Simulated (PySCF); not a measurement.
# Two-component Hartree-Fock for Fr⁷⁵⁺ (francium, charge +75)

Start: [Ne] 3s2. Calculated with PySCF 2.14 in an even-tempered Gaussian basis (17 s from 10 bohr⁻², ratio 2.6; 14 p from 13 bohr⁻², ratio 2.6; 6 d from 14 bohr⁻², ratio 2.8; 4 f from 180 bohr⁻², ratio 2.8): generalised Hartree-Fock with the X2C-1e Hamiltonian and a Gaussian nucleus; spin-orbit coupling (SO) screened by Boettger's factors.

| spinor shell | electrons | ε, screened SO (eV) | weight of nominal j (screened SO) | rms radius, screened SO (bohr) |
| --- | --- | --- | --- | --- |
| 1s1/2 | 2 | -108915.5 | 1.000 | 0.0166 |
| 2s1/2 | 2 | -25582.7 | 1.000 | 0.0661 |
| 2p1/2 | 2 | -24934.9 | 1.000 | 0.0556 |
| 2p3/2 | 4 | -21941.0 | 1.000 | 0.0641 |
| 3s1/2 | 2 | -10429.0 | 1.000 | 0.159 |

| quantity | screened SO |
| --- | --- |
| E (hartree) | -16718.91417 |
| M_J | 0 |
| ⟨J²⟩ | 0.000 |
| ⟨L²⟩ | 0.073 |
| ⟨S²⟩ | 0.073 |

Breit and QED terms are absent; they matter most for the inner s and p1/2 levels.

Densities and radii are taken from the X2C orbitals without a picture-change correction, which distorts them close to the nucleus.
